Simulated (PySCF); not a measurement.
Compound: CrSeF4 (singlet state).
Structure used (PBE0-D3(BJ)/def2-SVP), in Å, numbered top down from 1:
```
atom  x, y, z in Å
Cr1    0.0102   -0.0156   -0.0720
Se2    0.0017   -0.0233    1.9984
F3     1.6701   -0.0212   -0.4902
F4     0.0196    1.6430   -0.4942
F5    -1.6458   -0.0078   -0.5055
F6     0.0072   -1.6711   -0.5057
```

Hirshfeld charges (e) from the PBE0/pcSseg-1 (pcSseg-2 on Cr) density (PySCF), one withheld:

```
atom        bonded to   charge
 Cr1  Se2 F3 F4 F5 F6        ?
 Se2              Cr1  +0.2094
  F3              Cr1  -0.1777
  F4              Cr1  -0.1773
  F5              Cr1  -0.1776
  F6              Cr1  -0.1773
```

What is the charge on Cr1?

The charges add up to the total charge, 0. The others sum to -0.5005, which leaves +0.5005 e for Cr1 (chromium bonded to 4 F and Se); the computed value is +0.5010, the difference coming from rounding and the integration grid.

Across which bond do the charges differ most?

Cr1–F3: +0.5010 on Cr1 against -0.1777 on F3, a difference of 0.6787 e (Cr1–F5, Cr1–F4 and Cr1–F6 within 0.003 e of it). The lower charge is on the more electronegative element of the two (Pauling values: F 3.98, Cr 1.66).

Take the bonds between elements whose Pauling electronegativities differ by more than 0.25. In how many does the more electronegative atom carry the lower charge?

In 5 of 5.

How much positive and how much negative charge does this set hold in all?

+0.7104 e on 2 atoms and -0.7099 e on 4.

The Hirshfeld scheme weights the molecular density at each point by an atom's share of the summed free-atom densities. Geometry: PBE0-D3(BJ)/def2-SVP; no solvent, vibrations or thermal averaging. The calculation is non-relativistic, for selenium too.

Run time: the PBE0/pcSseg-1 Cr:pcSseg-2 NMR shielding run behind this (6 atoms in its input) took 72 s of wall time on one thread of AMD EPYC, with a peak memory of 1.1 GiB. The host was shared with other jobs.
